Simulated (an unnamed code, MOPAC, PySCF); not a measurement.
Positional isomers: propene cyano+silyl. Isolated molecules, 0 K electronic values unless said otherwise. One relaxed conformer stands for each flexible species; it need not be the lowest. Strings in code marks are SMILES.

Quantity: electronic energy of isomers of C4H7NSi relative to `C/C=C(/[SiH3])C#N`, in eV. The restricted reference of `C=C(C#N)C[SiH3]`, `C/C(C#N)=C/[SiH3]`, `C/C(C#N)=C\[SiH3]`, `C/C([SiH3])=C/C#N`, `C/C([SiH3])=C\C#N`, `C/C=C(/[SiH3])C#N`, `C/C=C(\[SiH3])C#N`, `N#C/C=C/C[SiH3]` and `N#C/C=C\C[SiH3]` is unstable towards unrestricted orbitals. Semi-empirical values (MOPAC) are differences of heats of formation.

Level 1: frozen-core CCSD(T)/cc-pVTZ // B3LYP-D3(BJ)/def2-TZVP (unnamed code)
Level 2: B3LYP-D3(BJ)/def2-TZVP (PySCF)
Level 3: M06-2X/6-31G* // B3LYP-D3(BJ)/def2-TZVP (PySCF)
Level 4: PM7 // B3LYP-D3(BJ)/def2-TZVP (MOPAC)

```
species                    level 1     level 2     level 3     level 4
----------------------  ----------  ----------  ----------  ----------
`C=C[C@@H]([SiH3])C#N`       0.275  (withheld)  (withheld)       0.395
`N#CC/C=C\[SiH3]`            0.301       0.352       0.352        0.50
`N#CC/C=C/[SiH3]`       (withheld)  (withheld)       0.288       0.422
`C/C(C#N)=C/[SiH3]`     (withheld)       0.121       0.117       0.195
`C/C([SiH3])=C\C#N`          0.083       0.090       0.086       0.244
`N#C/C=C\C[SiH3]`            0.072       0.068       0.089  (withheld)
`C/C(C#N)=C\[SiH3]`     (withheld)       0.151       0.151       0.353
`C=C([SiH3])CC#N`            0.281  (withheld)       0.318       0.406
`C/C=C(\[SiH3])C#N`          0.089       0.089       0.088       0.089
`C=C(C#N)C[SiH3]`            0.148       0.185       0.199  (withheld)
`C/C([SiH3])=C/C#N`          0.134  (withheld)       0.133       0.177
`N#C/C=C/C[SiH3]`            0.108  (withheld)  (withheld)       0.368
```

Task: What belongs in the gaps?

Result: 
- `C=C[C@@H]([SiH3])C#N`, level 2: 0.329
- `C=C[C@@H]([SiH3])C#N`, level 3: 0.325
- `N#CC/C=C/[SiH3]`, level 1: 0.236
- `N#CC/C=C/[SiH3]`, level 2: 0.301
- `C/C(C#N)=C/[SiH3]`, level 1: 0.096
- `N#C/C=C\C[SiH3]`, level 4: 0.353
- `C/C(C#N)=C\[SiH3]`, level 1: 0.122
- `C=C([SiH3])CC#N`, level 2: 0.343
- `C=C(C#N)C[SiH3]`, level 4: 0.411
- `C/C([SiH3])=C/C#N`, level 2: 0.136
- `N#C/C=C/C[SiH3]`, level 2: 0.111
- `N#C/C=C/C[SiH3]`, level 3: 0.134
